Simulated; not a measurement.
The numbers below are computed, except where a source is named.
Problem. These are the eigenvalues of the occupied orbitals of an atom or ion with whole-number occupations (eV). Level of theory: scalar-relativistic Kohn-Sham, AM05, spin-polarised, spherical densities, finite nucleus; Fermi nuclear charge, rms radius of each element as measured or else 0.836 A^(1/3) + 0.57 fm (a radial shooting solver on a logarithmic mesh with Libxc functionals).

| orbital | eigenvalue |
|---|---|
| 1s up | -142469.9 |
| 1s down | -142469.9 |
| 2s up | -27537.84 |
| 2s down | -27537.82 |
| 2p up | -22146.68 |
| 2p down | -22146.66 |
| 3s up | -7137.330 |
| 3s down | -7137.054 |
| 3p up | -5668.886 |
| 3p down | -5668.595 |
| 3d up | -4553.234 |
| 3d down | -4552.996 |
| 4s up | -1906.318 |
| 4s down | -1906.117 |
| 4p up | -1428.209 |
| 4p down | -1428.023 |
| 4d up | -1003.441 |
| 4d down | -1003.234 |
| 4f up | -573.5510 |
| 4f down | -573.2612 |
| 5s up | -442.9112 |
| 5s down | -442.0736 |
| 5p up | -289.2022 |
| 5p down | -288.1751 |
| 5d up | -143.7382 |
| 5d down | -142.5698 |
| 6s up | -67.2545 |
| 6s down | -66.2128 |
| 6p up | -32.2060 |
| 6p down | -31.3733 |
| 5f up | -12.3522 |
| 5f down | -11.2076 |
| 7s up | -9.9345 |

Which element is it, and in what charge state? The configuration may be excited. Open shells, if any, are filled with parallel spins first.

Solution. Z = 100, fermium, charge +1: Fm+ in [Rn] 5f12 7s1. The list shows which subshells hold electrons but not how many an open one holds; the 1s level, -5235.7 hartree, gives Z - s = 102.3 by -(Z - s)^2/2, which with screening and relativity narrows Z to a few neighbours, and the depths of the outer levels then fix element, charge and occupations together.

Timing: the run behind this needed 0.49 s of wall time on one thread (processor not recorded).
